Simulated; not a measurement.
Worked example: the barrier

An elementary step of CH8SSi2, closed shell (CH₈SSi₂ ([CH3][SiH]([SiH3])[SH]) → CH₄SSi ([CH3][SiH][S]) + SiH₄; bonds formed: Si2–H4; bonds broken: Si1–Si2, S3–H4). “Start” is the structure reached by relaxing down from the saddle towards the reactants; PBE0-D4/def2-TZVP structures. The saddle:

```xyz
12
angstrom
Si -0.5527 -0.3521 -0.8514
Si 1.7144 0.2465 0.2814
S -0.4171 -2.3285 -1.2862
H 0.8209 -1.1528 -0.4828
H -0.3522 0.6749 -1.9109
C -1.6609 0.2810 0.4974
H 1.8465 -0.2765 1.6633
H 1.3756 1.6952 0.3107
H 2.9608 0.0336 -0.4929
H -2.6922 0.1492 0.1505
H -1.5435 -0.3092 1.4074
H -1.4997 1.3386 0.7134
```

Basis: def2-TZVPP and def2-QZVPP; cores frozen in the correlated methods.

Energies in eV:

| quantity | saddle | start |
| --- | --- | --- |
| Hartree–Fock, triple zeta (X = 3) | -27698.60992 | -27701.41487 |
| Hartree–Fock, quadruple zeta (X = 4) | -27699.46884 | -27702.26191 |
| MP2 correlation, X = 3 | -17.31683 | -16.66148 |
| MP2 correlation, X = 4 | -18.59473 | -17.91207 |
| CCSD(T) correlation, X = 3 | -19.85133 | -19.29776 |

(1) Work out the barrier at the basis limit: extrapolate Hartree–Fock as E(X) = E∞ + A exp(−7.88 √X) and the MP2 correlation as E(X) = E∞ + B X^−2.97 (the exponents that Neese and Valeev fitted for def2-TZVPP and QZVPP), then add CCSD(T) − MP2 in triple zeta.

The T1 diagnostic stays at or below 0.016.

Results:

(1) Each step is linear, so take the differences first (saddle − start): Hartree–Fock 2.80495 (X = 3) and 2.79307 (X = 4); MP2 correlation -0.65535 and -0.68266; CCSD(T) correlation -0.55357.
Two points give E∞ = E(4) + w [E(4) − E(3)], with w = 1/(exp(7.88 (2 − √3)) − 1) = 0.1377 for Hartree–Fock and w = 1/((4/3)^2.97 − 1) = 0.7407 for the correlation.
Hartree–Fock: 2.79307 + 0.1377 × (-0.01188) = 2.7914 eV.
MP2 correlation: -0.68266 + 0.7407 × (-0.02731) = -0.7029 eV.
CCSD(T) − MP2: -0.55357 − (-0.65535) = 0.1018 eV.
Sum: 2.7914 + (-0.7029) + 0.1018 = 2.1903 eV, or 50.51 kcal/mol. Plain CCSD(T) in triple zeta gives 2.2514 eV, so the larger basis shifts the result by -0.0611 eV.

Labels in which every atom is bracketed show which atoms are joined, not bond orders.

For scale, one of the runs: CCSD(T)/def2-TZVPP, 269 basis functions, launched by `dft run in.yaml --threads 4 --pin off --events-out ev --progress --plain --max-ram 9574MiB`. Hardware: 4 CPU threads of an Arm Neoverse V2, shared host. Wall time 98 s; peak host memory 6.2 GiB.
